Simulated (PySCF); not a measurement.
This PySCF input asks for the NMR shieldings of `C=C[Si@@H](C(=O)O)N([SiH3])[SiH2]O`, C$_{3}$H$_{11}$NO$_{3}$Si$_{3}$; the geometry comes from GFN2-xTB.

```python
import basis_set_exchange as bse
import numpy as np
from pyscf import gto, dft
from pyscf.prop import nmr

atoms = """
C    -1.559135   -0.411799    2.087786
C    -1.975339    0.016168    0.905541
Si   -0.948196   -0.036493   -0.671721
C    -0.697730    1.784300   -1.255157
O    -0.639633    2.159777   -2.396903
O    -0.562640    2.667012   -0.235968
N     0.614362   -0.756466   -0.448561
Si    1.037272   -2.242219   -1.265394
Si    1.869922    0.029282    0.496528
O     1.287754    1.223141    1.409802
H    -0.568455   -0.813284    2.220790
H    -2.180285   -0.372253    2.969488
H    -2.982989    0.409763    0.827527
H    -1.622918   -0.730884   -1.769938
H    -0.422280    3.567594   -0.581571
H    -0.179347   -3.041727   -1.394180
H     2.018698   -2.926273   -0.426170
H     1.611796   -1.950727   -2.578891
H     2.875096    0.523407   -0.448496
H     2.392910   -0.905804    1.482634
H     0.622218    1.824427    1.072382
"""
names = dict.fromkeys(["C", "Si", "O", "N", "H"], "pcSseg-1")
basis = {el: gto.basis.parse(bse.get_basis(n, elements=[el], fmt="nwchem")) for el, n in names.items()}
mol = gto.M(atom=atoms, basis=basis, charge=0, verbose=0)
mf = dft.RKS(mol, xc="PBE0")
mf.grids.level = 2
mf.grids.alignment = dft.numint.BLKSIZE   # the property module wants whole blocks of grid points
mf.conv_tol = 1e-9
mf.kernel()

calc = nmr.RKS(mf)   # GIAO
C = mf.mo_coeff
Co = C[:, mf.mo_occ > 0]
resp = mf.gen_response(singlet=True, hermi=2)
def vind(x):   # induced exchange potential for any number of trial vectors
    d = np.einsum("pi,xij,qj->xpq", C, 2 * x.reshape(-1, C.shape[1], Co.shape[1]), Co, optimize=True)
    return np.einsum("xpq,pi,qj->xij", resp(d - d.transpose(0, 2, 1)), C, Co, optimize=True).ravel()
mo1, _ = nmr.rhf.solve_mo1(calc, with_cphf=vind)
sigma = calc.kernel(mo1)
for i, s in enumerate(sigma):   # ppm
    print("%2d %-2s %9.2f" % (i, mol.atom_pure_symbol(i), np.trace(s) / 3))
```

Task: What does it print?

Result: 
```
 0 C      38.19
 1 C      47.52
 2 Si    382.65
 3 C       2.74
 4 O    -189.65
 5 O      95.68
 6 N     251.92
 7 Si    403.74
 8 Si    376.99
 9 O     284.19
10 H      25.10
11 H      24.80
12 H      25.43
13 H      26.57
14 H      25.06
15 H      27.02
16 H      27.01
17 H      26.97
18 H      26.42
19 H      26.60
20 H      27.70
```

These numbers come from an equivalent density-fitted implementation of the same equations, which agrees with the script to about 0.01 ppm for H and up to a few tenths of a ppm for heavy atoms, so last digits may differ.

Size and cost of the density-fitted run: 246 basis functions, 2.3 min wall time on 1 thread of an Arm Neoverse V1, shared host; peak memory 1.1 GiB.
